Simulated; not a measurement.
Total energies of Mo2(Me)6 (C6H18Mo2) from the program at PBE-D4/def2-TZVP, gas phase (1 Eh = 27.2114 eV = 2625.5 kJ/mol). The reference geometry is relaxed at r2SCAN-D4/def2-SVP.

```tsv
state	geometry	energy (Eh)
charge 0 singlet	reference	-375.71167
charge 1 doublet	reference	-375.43078
charge -1 doublet	reference	-375.71478
free Mo atom (septet)	–	-68.12409
free C atom (triplet)	–	-37.79597
free H atom (doublet)	–	-0.49962
```

In the def2 sets Mo takes a core potential; there is no spin–orbit coupling.

Question: Work out the vertical ionisation energy to the doublet.

Answer: E(charge 1 doublet) − E(charge 0 singlet) = -375.43078 − (-375.71167) = 0.28089 Eh = 7.64 eV. For comparison, −ε of the highest occupied level is 5.18 eV at this level, 2.46 eV less.

Question: Work out the vertical electron affinity, to the doublet.

Answer: E(charge 0 singlet) − E(charge -1 doublet) = -375.71167 − (-375.71478) = 0.00311 Eh = 0.08 eV; so near zero that its sign isn't settled. The basis lacks diffuse functions, which makes affinities too small.

Question: Give the fundamental gap IE − EA, the Mulliken electronegativity (IE + EA)/2 and the hardness (IE − EA)/2.

Answer: From the values in Eh: IE − EA = 0.28089 − 0.00311 = 0.27778 Eh = 7.56 eV; (IE + EA)/2 = 3.86 eV; (IE − EA)/2 = 3.78 eV. The HOMO–LUMO gap of the same run is 3.01 eV, 4.55 eV smaller than the fundamental gap.

Question: What is the binding energy per atom against free atoms?

Answer: Atoms: 2 × (-68.12409) + 6 × (-37.79597) + 18 × (-0.49962) = -372.01716 Eh. Binding: -372.01716 − (-375.71167) = 3.69451 Eh = 100.53 eV, or 3.87 eV for each of 26 atoms (no zero-point energy, no counterpoise term).

The restricted singlet is unstable towards broken spin symmetry in Hartree–Fock (as tested in another run); at PBE-D4/def2-TZVP this wasn't settled. At PBE-D4/def2-TZVP the gap within one spin of the charge 1 doublet nearly closes, so an electron or hole may be smeared out by delocalisation error. At PBE-D4/def2-TZVP the gap within one spin of the charge -1 doublet nearly closes, so an electron or hole may be smeared out by delocalisation error. At PBE-D4/def2-TZVP the highest occupied level of the charge -1 doublet lies above zero (up to 2.10 eV). Energy differences put its binding near zero (0.08 eV; vertical, to the charge 0 singlet, at PBE-D4/def2-TZVP), which leaves it undecided.

Run times: 3 timed runs behind this (PBE-D4/def2-TZVP single point; inputs of 26 atoms) took 9 s to 1.8 min of wall time each, on 4 threads of Arm Neoverse V1. Launch command: `dft run in.yaml --threads 4 --pin off --events-out ev --progress --plain --max-ram 6963MiB`. The hosts were shared with other jobs. The program was a development build.
